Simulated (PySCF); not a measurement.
A series of related molecules.

All values: B3LYP/def2-SVPD (PySCF) at PBE0-D3(BJ)/def2-SVP geometries, gas phase, one conformer each. Core orbitals are frozen in the response; Δα² is half the sum of the squared differences of the principal polarisabilities. The calculation is non-relativistic, for arsenic too.

Question: Rank by mean static polarisability, lowest first.
A. `S=C=[N][Cu]<-[AsH3]`
B. `[Cl][Cu]<-[AsH3]`
C. `[SiH3][N]([SiH3])[Cu]<-[AsH3]`
D. `C[S][Cu]<-[AsH3]`
E. `[CH3][Cu]<-[AsH3]`

Answer: B (10.66 Å³), E (11.53 Å³), D (14.89 Å³), A (16.15 Å³), C (18.18 Å³).

Question: Rank by HOMO–LUMO gap, highest first.
A. `[Cl][Cu]<-[AsH3]`
B. `[SiH3][N]([SiH3])[Cu]<-[AsH3]`
C. `C[S][Cu]<-[AsH3]`
D. `S=C=[N][Cu]<-[AsH3]`

Answer: A (5.54 eV), B (4.65 eV), D (4.09 eV), C (3.86 eV).

All values together:

| SMILES | change | formula | μ (D) | HOMO (eV) | LUMO (eV) | α (Å³) | Δα (Å³) | electrons | α per electron (Å³) |
| --- | --- | --- | --- | --- | --- | --- | --- | --- | --- |
| [Cl][Cu]<-[AsH3] | parent | AsClCuH3 | 7.93 | -6.88 | -1.34 | 10.66 | 6.06 | 82 | 0.130 |
| [SiH3][N]([SiH3])[Cu]<-[AsH3] | anion: Cl to N(SiH3)2 | AsCuH9NSi2 | 7.53 | -5.94 | -1.29 | 18.18 | 7.18 | 106 | 0.171 |
| C[S][Cu]<-[AsH3] | anion: Cl to SMe | CH6AsCuS | 6.77 | -5.16 | -1.30 | 14.89 | 9.08 | 90 | 0.165 |
| S=C=[N][Cu]<-[AsH3] | anion: Cl to NCS | CH3AsCuNS | 10.98 | -5.74 | -1.65 | 16.15 | 17.12 | 94 | 0.172 |
| [CH3][Cu]<-[AsH3] | anion: Cl to Me | CH6AsCu | 5.15 | -5.62 | -0.94 | 11.53 | 6.52 | 74 | 0.156 |

Give the shifts from the parent, `[Cl][Cu]<-[AsH3]`.

| SMILES | change in μ (D) | change in HOMO (eV) | change in LUMO (eV) | change in mean α (Å³) |
| --- | --- | --- | --- | --- |
| [SiH3][N]([SiH3])[Cu]<-[AsH3] | -0.40 | +0.94 | +0.05 | +7.52 |
| C[S][Cu]<-[AsH3] | -1.16 | +1.72 | +0.04 | +4.23 |
| S=C=[N][Cu]<-[AsH3] | +3.05 | +1.14 | -0.31 | +5.49 |
| [CH3][Cu]<-[AsH3] | -2.78 | +1.26 | +0.40 | +0.87 |

Run times: 5 timed runs behind this (TDDFT B3LYP/def2-SVPD; inputs of 6 to 14 atoms) took 11 to 52 s of wall time each (median 33 s), on one thread of Arm Neoverse V1 or Arm Neoverse V2 (where recorded). Some hosts were shared with other jobs, which can slow a run.
